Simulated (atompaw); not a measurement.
PBEsol PAW (atompaw) dataset for tellurium (Te), scalar-relativistic all-electron reference.

Input for atompaw 4.2.0.5:

```
Te 52
GGA-PBESOL scalarrelativistic loggrid 1500 logderivrange -4 5 226
5 5 4 0 0 0
5 1 2.5
0 0 0
c
c
c
c
v
c
c
c
v
c
c
1
1.80 1.70 1.65 1.30
y
-1.65
n
y
3.45
n
custom rrkj vanderbiltortho sinc
2 0 ultrasoft
1.80
1.80
1.80
1.80
PWSCFOUT
UPFDX 0.0125d0 UPFXMIN -7.d0 UPFZMESH 52.d0
END
```

Command:

```bash
atompaw < Te.input > Te.log
```

The program printed (summary file):

```
Completed calculations for Te (AE)

 Exchange-correlation type: GGA, Perdew-Burke-Ernzerhof modified (PBEsol)

 Radial integration grid is logarithmic
 r0 =   1.6774151E-04 h =   8.7225585E-03   n =      1500 rmax =   8.0000000E+01

 Scalar relativistic calculation

 AEatom converged in  25 iterations
   nz     =  52.00
   delta  =       6.674580606392E-17

 All Electron Orbital energies:
  n  l      occupancy      energy
  1  0      2.0000000E+00 -2.3245844E+03
  2  0      2.0000000E+00 -3.5737794E+02
  3  0      2.0000000E+00 -7.1935780E+01
  4  0      2.0000000E+00 -1.3102143E+01
  5  0      2.0000000E+00 -2.0619726E+00
  2  1      6.0000000E+00 -3.2097235E+02
  3  1      6.0000000E+00 -6.0103591E+01
  4  1      6.0000000E+00 -9.4329107E+00
  5  1      2.5000000E+00 -1.3187288E+00
  3  2      1.0000000E+01 -4.2201864E+01
  4  2      1.0000000E+01 -4.0897794E+00

 Total energy
   Total                    :   -13581.87299643011465

 ---
 Completed calculations for Te (SC)

 Exchange-correlation type: GGA, Perdew-Burke-Ernzerhof modified (PBEsol)

 Radial integration grid is logarithmic
 r0 =   1.6774151E-04 h =   8.7225585E-03   n =      1500 rmax =   8.0000000E+01

 Scalar relativistic calculation

 SCatom converged in   4 iterations
   nz     =  52.00
   delta  =       1.250966373455E-15

 Valence Electron Orbital energies:
  n  l      occupancy      energy
   5  0      2.0000000E+00 -2.0619726E+00
   5  1      2.5000000E+00 -1.3187288E+00

 Total energy
   Total                    :   -13581.87299643863662
   Valence                  :     -355.26369787643404

 PAW parameters:
       lmax =            1
         rc =    1.8154728700620852
        irc =         1066
   rc_shape =    1.7079302234444003
    rc_vloc =    1.6638130102330786
    rc_core =    1.3032386491452730
   Vloc: Non norm-conserving form with l= 2;e=   0.0000E+00
   Projector type: RRKJ pseudization + Vanderbilt ortho.
   Sinc^2 compensation charge shape zeroed at   1.7079E+00

 Number of basis functions     4
 No.   n  nodes  l      Energy         Cp coeff         Occ
  1    5    4    0   -0.2061973E+01 -0.1532772E+04  0.2000000E+01
  2  999    5    0   -0.1650000E+01 -0.8417354E+03  0.0000000E+00
  3    5    3    1   -0.1318729E+01 -0.2422462E+02  0.2500000E+01
  4  999    4    1    0.3450000E+01 -0.5540190E+00  0.0000000E+00

 Eigenvalues of overlap operator (in the basis of projectors):
    1        2.00628229E-01
    2        7.03762118E-01
    3        3.14173929E+03
    4        1.13260627E+05

 Orbital leakage outside PAW augmentation regions
   orb  is_core?  %out_of_sphere
   1 0    T           0.00
   2 0    T          -0.00
   3 0    T           0.00
   4 0    T           0.14
   5 0    F          58.16
   2 1    T           0.00
   3 1    T           0.00
   4 1    T           0.45
   5 1    F          75.99
   3 2    T           0.00
   4 2    T           3.40

 Summary of PAW energies
   Total valence energy     :   -355.26370560225013
   Smooth energy            :     27.43418822302865
   One center               :   -382.69789382527875
   Smooth kinetic           :      3.82432664424112
   Vloc energy              :     23.12872380382445
   Smooth exch-corr         :    -27.34218903709658
   One-center xc            :   -317.01833378504159
```

Note: ghost state, extra bound levels that the all-electron valence spectrum of the same l lacks: p at -30.8 eV. A true bound ghost makes a file unfit for plane-wave use.

The run took about 1.4 s on one core of a shared server CPU.
